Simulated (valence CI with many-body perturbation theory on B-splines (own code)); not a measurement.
**E1 line list for Fm87+**

Level of theory: configuration interaction combined with many-body perturbation theory (CI+MBPT): three valence electrons over a frozen Dirac-Fock core [Ne], radial functions for each j: 11 s, 11 p, 9 d, 7 f, 5 g, 2 h, 1 i, with the one-electron correlation potential Σ1, the two-electron term Σ2, the three-electron term Σ3, Breit, model QED; selected CI, second order for the rest (own B-spline code, finite nucleus).

The last digits are not significant, and no measured levels were compared; by estimate large intervals hold to a few tenths of a per cent, small ones and those within an open d or f shell to about a per cent.

Lines 201 to 250 of 277 in falling wavelength, among levels below 4653.3 eV, chosen from the strongest by gf and those to the six lowest levels. Wavelengths and rates use the calculated energies. Electric multipoles are in the length gauge, E1 and E2 with the static RPA response of the core. Weak lines are less certain than strong ones. Lines between different terms over intervals too small for the method are left out, as are lines whose strength nearly cancels. The highest levels of a list are the least certain.

Levels are named by their leading jj configuration (3d3/2^4 stands for four electrons in 3d with j = 3/2), which in mixed levels can hold well under half, so a name can repeat and another be missing. Letters in brackets count levels of one name in rising energy.

```tsv
λ vac (nm)	Upper	Lower	A (s⁻¹)	S (a.u.)
0.6266	(3s 3d3/2 3d5/2) J=1/2	(3s 3p1/2 3d5/2) J=3/2	6.32e+13	1.54e-02
0.6266	(3s 3p3/2 3d3/2) J=5/2 [b]	(3s 3p1/2 3p3/2) J=3/2 [a]	7.22e+12	5.26e-03
0.6266	(3s 3d3/2^2) J=1/2	(3s 3p1/2 3d3/2) J=1/2	4.67e+13	1.13e-02
0.6247	(3s 3p3/2 3d3/2) J=5/2 [c]	(3s 3p1/2 3p3/2) J=3/2 [b]	6.90e+12	4.98e-03
0.6228	(3s 3p3/2 3d3/2) J=3/2 [b]	(3s 3p1/2 3p3/2) J=5/2	1.94e+09	9.23e-07
0.6215	(3s 3d3/2^2) J=5/2	(3p1/2^2 3p3/2) J=3/2	2.23e+12	1.58e-03
0.6212	(3s 3d3/2^2) J=5/2	(3s 3p1/2 3d3/2) J=5/2	2.70e+13	1.92e-02
0.6208	(3s 3d3/2 3d5/2) J=5/2 [b]	(3s 3p1/2 3d5/2) J=5/2 [a]	5.14e+12	3.64e-03
0.6206	(3s 3p3/2 3d3/2) J=1/2 [b]	(3s 3p1/2 3p3/2) J=3/2 [b]	3.32e+11	7.83e-05
0.6183	(3p1/2 3p3/2 3d3/2) J=3/2 [b]	(3s 3p1/2 3d3/2) J=3/2 [a]	6.92e+12	3.23e-03
0.6180	(3s 3p3/2 3d3/2) J=5/2 [c]	(3s 3p1/2 3p3/2) J=5/2	1.13e+13	7.91e-03
0.6142	(3s 3p3/2 3d3/2) J=3/2 [b]	(3s 3p1/2 3p3/2) J=3/2 [a]	1.81e+12	8.28e-04
0.6119	(3s 3d3/2^2) J=5/2	(3s 3p1/2 3d3/2) J=3/2 [a]	1.40e+12	9.51e-04
0.6095	(3s 3p3/2 3d3/2) J=5/2 [c]	(3s 3p1/2 3p3/2) J=3/2 [a]	6.22e+11	4.17e-04
0.6056	(3s 3p3/2 3d3/2) J=1/2 [b]	(3s 3p1/2 3p3/2) J=3/2 [a]	4.75e+10	1.04e-05
0.5536	(3s 3p3/2 3d5/2) J=5/2 [a]	(3s 3p1/2 3p3/2) J=3/2 [b]	1.72e+11	8.64e-05
0.5491	(3s 3p3/2 3d5/2) J=3/2 [a]	(3s 3p1/2 3p3/2) J=3/2 [b]	3.41e+11	1.11e-04
0.5483	(3s 3p3/2 3d5/2) J=5/2 [a]	(3s 3p1/2 3p3/2) J=5/2	4.62e+11	2.25e-04
0.5457	(3s 3p3/2 3d5/2) J=7/2 [a]	(3s 3p1/2 3p3/2) J=5/2	2.85e+11	1.83e-04
0.5438	(3s 3p3/2 3d5/2) J=3/2 [a]	(3s 3p1/2 3p3/2) J=5/2	4.95e+09	1.57e-06
0.5435	(3s 3p1/2 3d5/2) J=3/2	(3s 3p1/2^2) J=1/2	1.19e+12	3.76e-04
0.5416	(3s 3p3/2 3d5/2) J=5/2 [a]	(3s 3p1/2 3p3/2) J=3/2 [a]	4.42e+09	2.08e-06
0.5411	(3s 3p3/2 3d5/2) J=1/2	(3s 3p1/2 3p3/2) J=3/2 [b]	3.04e+11	4.75e-05
0.5383	(3s 3p3/2 3d5/2) J=7/2 [b]	(3s 3p1/2 3p3/2) J=5/2	3.19e+11	1.97e-04
0.5372	(3s 3p3/2 3d5/2) J=3/2 [a]	(3s 3p1/2 3p3/2) J=3/2 [a]	1.75e+11	5.37e-05
0.5370	(3s 3p3/2 3d5/2) J=3/2 [b]	(3s 3p1/2 3p3/2) J=3/2 [b]	2.29e+08	6.99e-08
0.5364	(3s 3p3/2 3d5/2) J=5/2 [b]	(3s 3p1/2 3p3/2) J=3/2 [b]	2.57e+11	1.18e-04
0.5320	(3s 3p3/2 3d5/2) J=3/2 [b]	(3s 3p1/2 3p3/2) J=5/2	2.34e+11	6.96e-05
0.5314	(3s 3p3/2 3d5/2) J=5/2 [b]	(3s 3p1/2 3p3/2) J=5/2	9.12e+10	4.05e-05
0.5296	(3s 3p3/2 3d5/2) J=1/2	(3s 3p1/2 3p3/2) J=3/2 [a]	4.28e+08	6.27e-08
0.5256	(3s 3p3/2 3d5/2) J=3/2 [b]	(3s 3p1/2 3p3/2) J=3/2 [a]	6.14e+09	1.76e-06
0.5251	(3s 3p3/2 3d5/2) J=5/2 [b]	(3s 3p1/2 3p3/2) J=3/2 [a]	6.13e+10	2.63e-05
0.5050	(3p1/2 3p3/2 3d3/2) J=5/2 [a]	(3s^2 3p3/2) J=3/2	5.60e+09	2.14e-06
0.5021	(3p1/2 3p3/2 3d3/2) J=3/2 [a]	(3s^2 3p3/2) J=3/2	1.86e+08	4.65e-08
0.4991	(3p1/2 3d3/2^2) J=5/2	(3s 3p1/2 3p3/2) J=3/2 [b]	2.21e+10	8.14e-06
0.4960	(3p1/2^2 3d3/2) J=3/2	(3s^2 3p1/2) J=1/2	8.91e+09	2.15e-06
0.4948	(3p1/2 3d3/2^2) J=5/2	(3s 3p1/2 3p3/2) J=5/2	5.05e+09	1.81e-06
0.4943	(3s 3d3/2^2) J=3/2	(3s^2 3p3/2) J=3/2	1.28e+09	3.05e-07
0.4933	(3p1/2 3p3/2 3d3/2) J=5/2 [b]	(3s^2 3p3/2) J=3/2	2.24e+10	7.95e-06
0.4921	(3p1/2 3p3/2 3d3/2) J=1/2 [b]	(3s^2 3p3/2) J=3/2	2.78e+09	3.27e-07
0.4893	(3p1/2 3d3/2^2) J=5/2	(3s 3p1/2 3p3/2) J=3/2 [a]	2.88e+09	1.00e-06
0.4874	(3p1/2 3p3/2 3d3/2) J=3/2 [b]	(3s^2 3p3/2) J=3/2	4.07e+09	9.30e-07
0.4860	(3p1/2 3d3/2^2) J=1/2	(3s 3p1/2 3p3/2) J=3/2 [b]	1.62e+09	1.84e-07
0.4857	(3p1/2 3d3/2^2) J=3/2	(3s 3p1/2 3p3/2) J=3/2 [b]	1.22e+10	2.77e-06
0.4835	(3s 3d3/2^2) J=5/2	(3s^2 3p3/2) J=3/2	1.33e+10	4.46e-06
0.4816	(3p1/2 3d3/2^2) J=3/2	(3s 3p1/2 3p3/2) J=5/2	4.63e+08	1.02e-07
0.4764	(3p1/2 3d3/2^2) J=3/2	(3s 3p1/2 3p3/2) J=3/2 [a]	1.10e+09	2.35e-07
0.4400	(3p1/2 3p3/2 3d5/2) J=5/2 [a]	(3s^2 3p3/2) J=3/2	2.57e+08	6.49e-08
0.4367	(3p1/2 3p3/2 3d5/2) J=5/2 [b]	(3s^2 3p3/2) J=3/2	9.38e+07	2.31e-08
0.4349	(3p1/2 3p3/2 3d5/2) J=1/2	(3s^2 3p3/2) J=3/2	1.68e+09	1.36e-07
```

The calculation behind this took 96 s of wall time on one thread of Arm Neoverse V1. The host was shared with other jobs, which can slow a run.
